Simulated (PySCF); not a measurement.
# Finite-field polarisability of In⁺ (indium, charge +1)

[Kr] 4d10 5s2, closed-shell 1S. Computed with PySCF 2.14 in aug-cc-pVQZ-PP with ECP28MDF (7s7p5d3f2g, 92 functions), with a scalar-relativistic core potential. Frozen: 4s2 4p6 4d10. Energy changes in a uniform field (μhartree):

```
axis  F (au)        HF       MP2      CCSD   CCSD(T)
   x  0.0026   -99.586   -96.594   -94.238   -94.238
   x  0.0052  -398.434  -386.467  -377.047  -377.047
```

Derive α along x at CCSD(T) from the two fields.

With ΔE = −αF²/2 − γF⁴/24, α = −(16 ΔE(F) − ΔE(2F))/(6F²) = 27.88 bohr³.

And the mean polarisability at each level?

HF 29.46, MP2 28.58, CCSD 27.88, CCSD(T) 27.88 bohr³.
